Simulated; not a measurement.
Ideal-gas functions of FH4N2SV (`[NH2][V]([NH2])([F])=[S]`) at 298.15 K and 1 bar, from a frequency run at PBE0-D4/def2-TZVP.

Molar mass 134.06 g/mol, point group Cs (symmetry number 1), electronic degeneracy 1, moments of inertia 152.386, 216.969, 221.682 u Å². Harmonic wavenumbers (cm⁻¹, unscaled): 87, 186, 206, 219, 238, 239, 368, 401, 462, 566, 588, 652, 759, 763, 773, 1517, 1523, 3560, 3563, 3684, 3684.

Use S(trans) = R[1.5 ln M + 2.5 ln T − 1.1517]; rotational temperatures θ = 24.2544 K / I; S(rot) = R[ln(√π/σ · √(T³/θAθBθC)) + 1.5]; for each mode x = 1.438777 ν̃/T, S = R[x/(eˣ − 1) − ln(1 − e⁻ˣ)] and H = RT x/(eˣ − 1); 1 cm⁻¹ = 0.0119627 kJ/mol; R = 8.31446 J/(mol·K).

Question: By hand: the entropy, in J/(mol·K).

Answer: Translation 169.9. Rotation: θ = 0.1592, 0.1118, 0.1094 K, giving 114.2. Vibration, mode by mode: 15.59, 9.49, 8.70, 8.23, 7.61, 7.57, 4.55, 4.01, 3.18, 2.14, 1.97, 1.54, 1.02, 1.00, 0.96, 0.05, 0.04, 0.00, 0.00, 0.00, 0.00, in all 77.7. Electronic 0.0. Sum 361.8 J/(mol·K).

Question: By hand: H − E and G − E in kJ/mol, counted from the electronic energy.

Answer: Zero-point energy ½ × 24038 × 0.0119627 = 143.8; thermal vibration 13.4; translation, rotation and pV give 4 RT = 9.9. H − E = 167.1 kJ/mol, and G − E = 167.1 − 298.15 × 361.8/1000 = 59.2 kJ/mol.

Vibration gives 21 % of the entropy, 15.6 J/(mol·K) of it from the mode under 150 cm⁻¹: soft modes count most, and the harmonic formula is weakest for them. The sum counts one conformer and one mirror image; others add a mixing term.

Wall times of runs on this molecule (9 atoms): PBE0-D4/def2-TZVP relaxation, 11 s; PBE0-D4/def2-TZVP vibrational analysis, 61 s. They ran on 4 threads (processor not recorded). The program was a development build.
